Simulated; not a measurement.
All-electron atom: the indium ion In2+ in [Ar] 3d10 4s2 4p5.5 4d10 5s1 5d0.5 (fractional occupations, a model configuration). Method: Dirac Kohn-Sham, LDA (Slater exchange, Perdew-Wang correlation), spin-unpolarised, spherical densities, point nucleus; open shells fill j = l - 1/2 first; computed with a radial shooting solver on a logarithmic mesh with Libxc functionals.

Normalised radial functions P(r) = r R(r) (large component), r in bohr:

r           4p3/2    4d3/2
0.001194   0.0009   0.0000
0.001606   0.0016   0.0000
0.002176   0.0029   0.0000
0.00295    0.0051   0.0001
0.003966   0.0089   0.0001
0.005375   0.0156   0.0003
0.007284   0.0271   0.0006
0.009793   0.0456   0.0013
0.01327    0.0760   0.0029
0.01784    0.1214   0.0062
0.02418    0.1882   0.0135
0.03278    0.2746   0.0288
0.04407    0.3650   0.0576
0.05972    0.4294   0.1114
0.08029    0.4058   0.1971
0.1088     0.2265   0.3209
0.1475    -0.1218   0.4559
0.1983    -0.5004   0.5320
0.2687    -0.6549   0.4511
0.3642    -0.3261   0.1359
0.4896     0.3811  -0.3465
0.6636     1.0378  -0.8147
0.8922     1.1711  -1.0132
1.209      0.8194  -0.8911
1.639      0.3712  -0.5850
2.203      0.1087  -0.2911
2.986      0.0172  -0.0992
4.047      0.0013  -0.0209
5.441      0.0000  -0.0025
7.374      0.0000  -0.0001
9.914      0.0000  0.0000
13.44      0.0000  0.0000

4p3/2: eigenvalue -99.586 eV, 2 radial nodes at r = 0.134, 0.422 bohr, <r> = 0.926 bohr, 90 % of the charge inside 1.36 bohr. 4d3/2: eigenvalue -42.166 eV, 1 radial node at r = 0.399 bohr, <r> = 1.13 bohr, 90 % of the charge inside 1.76 bohr.

The run behind this needed 0.16 s of wall time on one thread (processor not recorded).
